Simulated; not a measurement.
All-electron atom: the dubnium ion Db2+ in [Rn] 5f14 6d2 7s1.

All-electron calculation, Dirac Kohn-Sham, exchange-only PBE, spin-unpolarised, spherical densities, finite nucleus; open shells fill j = l - 1/2 first; Fermi nuclear charge, rms radius 5.96 fm (estimated from 0.836 A^(1/3) + 0.57 fm). Program: a radial shooting solver on a logarithmic mesh with Libxc functionals.

Energy parts (eV):
part                   energy
total             -1080609.69
kinetic            1445506.30
electron-nucleus  -2901608.07
Hartree             392089.03
exchange            -16596.95

Orbitals (lengths in bohr, moments of r in powers of bohr):
orbital,occ.,eigenvalue (eV),<r^2>,small-component weight
1s1/2,2,-161092.5,0.0001759,1.75e-01
2s1/2,2,-31751.99,0.002528,4.24e-02
2p1/2,2,-30831.70,0.001673,4.28e-02
2p3/2,4,-23260.03,0.002825,3.38e-02
3s1/2,2,-8353.052,0.01652,1.48e-02
3p1/2,2,-7914.599,0.01457,1.49e-02
3p3/2,4,-6111.201,0.02056,1.22e-02
3d3/2,4,-5423.685,0.01516,1.21e-02
3d5/2,6,-5091.742,0.01671,1.15e-02
4s1/2,2,-2300.619,0.07478,5.65e-03
4p1/2,2,-2091.695,0.07318,5.57e-03
4p3/2,4,-1591.567,0.09803,4.54e-03
4d3/2,4,-1264.002,0.09432,4.32e-03
4d5/2,6,-1178.097,0.1017,4.09e-03
4f5/2,6,-746.6594,0.08960,3.74e-03
4f7/2,8,-722.1265,0.09291,3.65e-03
5s1/2,2,-562.7379,0.2982,2.04e-03
5p1/2,2,-473.3113,0.3139,1.93e-03
5p3/2,4,-338.0674,0.4205,1.53e-03
5d3/2,4,-207.5332,0.4943,1.29e-03
5d5/2,6,-187.8304,0.5361,1.21e-03
5f5/2,6,-40.5621,0.9408,7.46e-04
5f7/2,8,-37.2286,1.001,7.10e-04
6s1/2,2,-98.8312,1.385,5.22e-04
6p1/2,2,-70.4152,1.671,4.32e-04
6p3/2,4,-47.6892,2.471,2.90e-04
6d3/2,2,-18.2719,5.281,1.32e-04
6d5/2,0,-16.8445,5.987,1.15e-04
7s1/2,1,-19.7176,8.857,7.97e-05
7p1/2,0,-14.1888,12.59,5.52e-05
7p3/2,0,-11.6808,17.47,4.12e-05

The highest occupied level is 6d3/2 at -18.272 eV. The density falls to 0.001 e/bohr^3 at r = 4.14 bohr.

Timing: the calculation behind this needed 0.24 s of wall time on one thread (processor not recorded).
